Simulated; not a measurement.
Input for In(Me)3(NH3) cation (C3H12InN), SMILES N.[CH3][In]([CH3])[CH3] (of its parts, which are bonded in the computed structure), charge +1, multiplicity 2, B3LYP-D3(BJ)/def2-SVP.

Input:
```yaml
crystal:
  periodic: [false, false, false]
  atoms:
    - {symbol: In, position_ang: [-0.10618509, 0.19375832, 0.08078780]}
    - {symbol: C, position_ang: [0.39473224, 2.31861818, -0.34259635]}
    - {symbol: H, position_ang: [1.45184137, 2.47288278, -0.13129801]}
    - {symbol: H, position_ang: [-0.20750763, 2.96667474, 0.29057319]}
    - {symbol: H, position_ang: [0.18330534, 2.52546088, -1.39048468]}
    - {symbol: C, position_ang: [0.14851143, -1.13916400, 1.99338210]}
    - {symbol: H, position_ang: [0.99600517, -0.67929588, 2.48857014]}
    - {symbol: H, position_ang: [0.34144029, -2.15286525, 1.66202847]}
    - {symbol: H, position_ang: [-0.77094990, -1.04516636, 2.56009339]}
    - {symbol: C, position_ang: [-1.82009562, -1.26699358, -0.56395714]}
    - {symbol: H, position_ang: [-2.64196008, -1.10073716, 0.12257338]}
    - {symbol: H, position_ang: [-1.42994639, -2.27689971, -0.51828437]}
    - {symbol: H, position_ang: [-2.04307259, -0.93713978, -1.57206519]}
    - {symbol: N, position_ang: [1.61578704, -0.83139270, -1.33100449]}
    - {symbol: H, position_ang: [1.51969735, -1.83718491, -1.46024434]}
    - {symbol: H, position_ang: [2.54853789, -0.67131808, -0.95344924]}
    - {symbol: H, position_ang: [1.60628081, -0.41358335, -2.26055486]}
basis:
  gaussian:
    orbitals: def2-SVP
hamiltonian:
  xc: b3lyp
  dispersion: d3bj
total_charge: 1
magnetization: {spin_polarized: true, initial_magnetization: 1}
relax: {f_tol: 0.002, max_steps: 200}
```

Log of the run:

```
WARN dft: RAYON_NUM_THREADS=2 ignored (pool sized by the plan → 2); use --threads N
Functional definition: B3LYP
integrals: 0.14 GiB planned
1676 factors; integrals over basis functions are off by at most 5.5e-4 eV
mean field: 1.43 GiB planned
mean field evaluation 1: about -9937.4874 eV, gradient 7.2e1 eV
mean field evaluation 2: about -9920.6927 eV, gradient 8.7e1 eV
mean field evaluation 4: about -9961.5794 eV, gradient 5.3e0 eV
mean field evaluation 8: about -9961.7363 eV, gradient 2.2e-1 eV
mean field evaluation 16: about -9961.7367 eV, gradient 3.1e-4 eV
mean field -9961.73669384 eV, -366.0870711908 hartree, gradient 6.2e-5 eV, S^2 0.768142; 0 other end points of the search recorded, 0 dependent functions left out
the calculation of the forces begins
reference -9961.73701154 eV, -366.0870828664 hartree; 29, 28 occupied and 113, 114 virtual orbitals, 1676 factors
relax step   1: F+E_penalty+E_count = -9962.31037375 eV  Δ(F+E_penalty+E_count) = +0.000e0 eV  max|allowed force component| = 9.243e-1 eV/Å  Δτ_max = 0.0000 Å  (32 SCF iters, accepted)
these checks for a lower state are left out or cut short: starts, cluster_reference, orbital_swaps, neighbouring_geometries, increment
integrals: 0.14 GiB planned
1676 factors; integrals over basis functions are off by at most 5.6e-4 eV
mean field: 1.42 GiB planned
mean field -9961.77661173 eV, -366.0885381465 hartree, gradient 2.1e-5 eV, S^2 0.764711; 0 other end points of the search recorded, 0 dependent functions left out
the calculation of the forces begins
reference -9961.77692374 eV, -366.0885496127 hartree; 29, 28 occupied and 113, 114 virtual orbitals, 1676 factors
relax step   2: F+E_penalty+E_count = -9962.36709810 eV  Δ(F+E_penalty+E_count) = -5.672e-2 eV  max|allowed force component| = 2.587e-1 eV/Å  Δτ_max = 0.1945 Å  (35 SCF iters, accepted)
these checks for a lower state are left out or cut short: starts, cluster_reference, orbital_swaps, neighbouring_geometries, increment
integrals: 0.14 GiB planned
1676 factors; integrals over basis functions are off by at most 5.7e-4 eV
mean field: 1.44 GiB planned
mean field evaluation 32: about -9961.8107 eV, gradient 3.8e-4 eV
mean field -9961.81073875 eV, -366.0897922913 hartree, gradient 2.5e-5 eV, S^2 0.765146; 0 other end points of the search recorded, 0 dependent functions left out
the calculation of the forces begins
reference -9961.81105366 eV, -366.0898038638 hartree; 29, 28 occupied and 113, 114 virtual orbitals, 1676 factors
relax step   3: F+E_penalty+E_count = -9962.39613541 eV  Δ(F+E_penalty+E_count) = -2.904e-2 eV  max|allowed force component| = 2.393e-1 eV/Å  Δτ_max = 0.1306 Å  (34 SCF iters, accepted)
these checks for a lower state are left out or cut short: starts, cluster_reference, orbital_swaps, neighbouring_geometries, increment
integrals: 0.14 GiB planned
1676 factors; integrals over basis functions are off by at most 5.7e-4 eV
mean field: 1.44 GiB planned
mean field -9961.81760804 eV, -366.0900447331 hartree, gradient 6.0e-5 eV, S^2 0.765246; 0 other end points of the search recorded, 0 dependent functions left out
the calculation of the forces begins
reference -9961.81792327 eV, -366.0900563176 hartree; 29, 28 occupied and 113, 114 virtual orbitals, 1676 factors
relax step   4: F+E_penalty+E_count = -9962.40125714 eV  Δ(F+E_penalty+E_count) = -5.122e-3 eV  max|allowed force component| = 1.050e-1 eV/Å  Δτ_max = 0.0283 Å  (32 SCF iters, accepted)
these checks for a lower state are left out or cut short: starts, cluster_reference, orbital_swaps, neighbouring_geometries, increment
integrals: 0.14 GiB planned
1676 factors; integrals over basis functions are off by at most 5.8e-4 eV
mean field: 1.44 GiB planned
mean field -9961.83832685 eV, -366.0908061350 hartree, gradient 1.9e-5 eV, S^2 0.759268; 0 other end points of the search recorded, 0 dependent functions left out
the calculation of the forces begins
reference -9961.83864250 eV, -366.0908177351 hartree; 29, 28 occupied and 113, 114 virtual orbitals, 1676 factors
relax step   5: F+E_penalty+E_count = -9962.41839971 eV  Δ(F+E_penalty+E_count) = -1.714e-2 eV  max|allowed force component| = 3.799e-1 eV/Å  Δτ_max = 0.2000 Å  (39 SCF iters, accepted)
these checks for a lower state are left out or cut short: starts, cluster_reference, orbital_swaps, neighbouring_geometries, increment
integrals: 0.14 GiB planned
1676 factors; integrals over basis functions are off by at most 5.9e-4 eV
mean field: 1.44 GiB planned
[...]
relax step  20: F+E_penalty+E_count = -9962.56359713 eV  Δ(F+E_penalty+E_count) = -2.412e-6 eV  max|allowed force component| = 1.417e-3 eV/Å  Δτ_max = 0.0075 Å  (25 SCF iters, accepted)
these checks for a lower state are left out or cut short: starts, cluster_reference, orbital_swaps, neighbouring_geometries, increment
integrals: 0.14 GiB planned
1676 factors; integrals over basis functions are off by at most 5.8e-4 eV
mean field: 1.44 GiB planned
mean field -9961.98214494 eV, -366.0960913525 hartree, gradient 5.6e-5 eV, S^2 0.753502; 0 other end points of the search recorded, 0 dependent functions left out
the calculation of the forces begins
reference -9961.98245849 eV, -366.0961028753 hartree; 29, 28 occupied and 113, 114 virtual orbitals, 1676 factors
relax step  21: F+E_penalty+E_count = -9962.56359978 eV  Δ(F+E_penalty+E_count) = -2.657e-6 eV  max|allowed force component| = 2.838e-3 eV/Å  Δτ_max = 0.0030 Å  (24 SCF iters, accepted)
these checks for a lower state are left out or cut short: starts, cluster_reference, orbital_swaps, neighbouring_geometries, increment
integrals: 0.14 GiB planned
1676 factors; integrals over basis functions are off by at most 5.8e-4 eV
mean field: 1.44 GiB planned
mean field -9961.98213081 eV, -366.0960908331 hartree, gradient 4.2e-5 eV, S^2 0.753503; 0 other end points of the search recorded, 0 dependent functions left out
the calculation of the forces begins
reference -9961.98244435 eV, -366.0961023557 hartree; 29, 28 occupied and 113, 114 virtual orbitals, 1676 factors
relax step  22: F+E_penalty+E_count = -9962.56360227 eV  Δ(F+E_penalty+E_count) = -2.483e-6 eV  max|allowed force component| = 1.249e-3 eV/Å  Δτ_max = 0.0025 Å  (24 SCF iters, accepted)
these checks for a lower state are left out or cut short: starts, cluster_reference, orbital_swaps, neighbouring_geometries, increment
integrals: 0.14 GiB planned
1676 factors; integrals over basis functions are off by at most 5.8e-4 eV
mean field: 1.44 GiB planned
mean field -9961.98214132 eV, -366.0960912194 hartree, gradient 9.4e-6 eV, S^2 0.753503; 0 other end points of the search recorded, 0 dependent functions left out
the calculation of the forces begins
reference -9961.98245488 eV, -366.0961027425 hartree; 29, 28 occupied and 113, 114 virtual orbitals, 1676 factors
relax step  23: F+E_penalty+E_count = -9962.56360461 eV  Δ(F+E_penalty+E_count) = -2.345e-6 eV  max|allowed force component| = 2.111e-3 eV/Å  Δτ_max = 0.0054 Å  (26 SCF iters, accepted)
these checks for a lower state are left out or cut short: starts, cluster_reference, orbital_swaps, neighbouring_geometries, increment
integrals: 0.14 GiB planned
1676 factors; integrals over basis functions are off by at most 5.8e-4 eV
mean field: 1.44 GiB planned
mean field evaluation 160: about -9961.9822 eV, gradient 2.0e-5 eV
mean field -9961.98215807 eV, -366.0960918351 hartree, gradient 2.0e-5 eV, S^2 0.753504; 0 other end points of the search recorded, 0 dependent functions left out
the calculation of the forces begins
reference -9961.98247165 eV, -366.0961033589 hartree; 29, 28 occupied and 113, 114 virtual orbitals, 1676 factors
relax step  24: F+E_penalty+E_count = -9962.56360651 eV  Δ(F+E_penalty+E_count) = -1.896e-6 eV  max|allowed force component| = 5.025e-3 eV/Å  Δτ_max = 0.0090 Å  (25 SCF iters, accepted)
these checks for a lower state are left out or cut short: starts, cluster_reference, orbital_swaps, neighbouring_geometries, increment
integrals: 0.14 GiB planned
1676 factors; integrals over basis functions are off by at most 5.8e-4 eV
mean field: 1.44 GiB planned
mean field -9961.98216015 eV, -366.0960919115 hartree, gradient 6.6e-5 eV, S^2 0.753503; 0 other end points of the search recorded, 0 dependent functions left out
the calculation of the forces begins
reference -9961.98247373 eV, -366.0961034354 hartree; 29, 28 occupied and 113, 114 virtual orbitals, 1676 factors
relax step  25: F+E_penalty+E_count = -9962.56360813 eV  Δ(F+E_penalty+E_count) = -1.618e-6 eV  max|allowed force component| = 2.862e-3 eV/Å  Δτ_max = 0.0036 Å  (22 SCF iters, accepted)
these checks for a lower state are left out or cut short: starts, cluster_reference, orbital_swaps, neighbouring_geometries, increment
integrals: 0.14 GiB planned
1676 factors; integrals over basis functions are off by at most 5.8e-4 eV
mean field: 1.44 GiB planned
mean field -9961.98216243 eV, -366.0960919953 hartree, gradient 2.4e-5 eV, S^2 0.753503; 0 other end points of the search recorded, 0 dependent functions left out
the calculation of the forces begins
reference -9961.98247602 eV, -366.0961035193 hartree; 29, 28 occupied and 113, 114 virtual orbitals, 1676 factors
relax step  26: F+E_penalty+E_count = -9962.56360899 eV  Δ(F+E_penalty+E_count) = -8.637e-7 eV  max|allowed force component| = 2.754e-4 eV/Å  Δτ_max = 0.0022 Å  (23 SCF iters, accepted)
these checks for a lower state are left out or cut short: starts, cluster_reference, orbital_swaps, neighbouring_geometries, increment
integrals: 0.14 GiB planned
1676 factors; integrals over basis functions are off by at most 5.8e-4 eV
mean field: 1.44 GiB planned
mean field -9961.98216914 eV, -366.0960922419 hartree, gradient 2.7e-5 eV, S^2 0.753503; 0 other end points of the search recorded, 0 dependent functions left out
the calculation of the forces begins
reference -9961.98248274 eV, -366.0961037663 hartree; 29, 28 occupied and 113, 114 virtual orbitals, 1676 factors
relax step  27: F+E_penalty+E_count = -9962.56360916 eV  Δ(F+E_penalty+E_count) = -1.698e-7 eV  max|allowed force component| = 3.111e-4 eV/Å  Δτ_max = 0.0024 Å  (23 SCF iters, accepted)
integrals: 0.14 GiB planned
1676 factors; integrals over basis functions are off by at most 5.8e-4 eV
mean field: 1.44 GiB planned
mean field -9961.98216914 eV, -366.0960922419 hartree, gradient 2.7e-5 eV, S^2 0.753503; 1 other end points of the search recorded, 0 dependent functions left out
the calculation of the forces begins
reference -9961.98248274 eV, -366.0961037663 hartree; 29, 28 occupied and 113, 114 virtual orbitals, 1676 factors
Total energy: -9962.56392276 eV, -366.1174712929 hartree
Atom 0 at    -0.350563     0.123335    -0.350565 Å, force    -0.000119    -0.000270    -0.000231 eV/Å
Atom 1 at     0.413697     2.112151    -0.054564 Å, force     0.000253     0.000012     0.000087 eV/Å
Atom 2 at     1.449753     2.061390     0.307822 Å, force     0.000168     0.000067     0.000024 eV/Å
Atom 3 at    -0.210806     2.640798     0.678214 Å, force    -0.000205    -0.000012     0.000139 eV/Å
Atom 4 at     0.382724     2.648876    -1.014543 Å, force    -0.000021    -0.000004    -0.000150 eV/Å
Atom 5 at     0.293862    -0.783327     2.084428 Å, force    -0.000039     0.000038     0.000041 eV/Å
Atom 6 at     1.220606    -0.221409     2.229358 Å, force     0.000219     0.000171    -0.000101 eV/Å
Atom 7 at     0.352310    -1.849247     1.847001 Å, force     0.000019    -0.000307    -0.000171 eV/Å
Atom 8 at    -0.612116    -0.416467     2.575947 Å, force    -0.000269     0.000162     0.000234 eV/Å
Atom 9 at    -1.855417    -1.362806    -0.742163 Å, force     0.000052     0.000135     0.000252 eV/Å
Atom 10 at    -2.738207    -1.166236    -0.118912 Å, force    -0.000311     0.000041     0.000119 eV/Å
Atom 11 at    -1.457060    -2.361735    -0.516605 Å, force     0.000122    -0.000260     0.000010 eV/Å
Atom 12 at    -2.138462    -1.307348    -1.803950 Å, force     0.000058     0.000045    -0.000277 eV/Å
Atom 13 at     1.530044    -0.880787    -1.467144 Å, force     0.000095     0.000241     0.000099 eV/Å
Atom 14 at     1.439415    -1.895188    -1.578556 Å, force    -0.000136     0.000029     0.000078 eV/Å
Atom 15 at     2.421421    -0.716090    -0.989397 Å, force     0.000071    -0.000049    -0.000132 eV/Å
Atom 16 at     1.645221    -0.500256    -2.412301 Å, force     0.000042    -0.000038    -0.000020 eV/Å
Dipole moment:     0.673511    -0.400979    -0.183938 e Å
```

Self-consistency was reached.

Cost: very roughly 5 core-minutes.
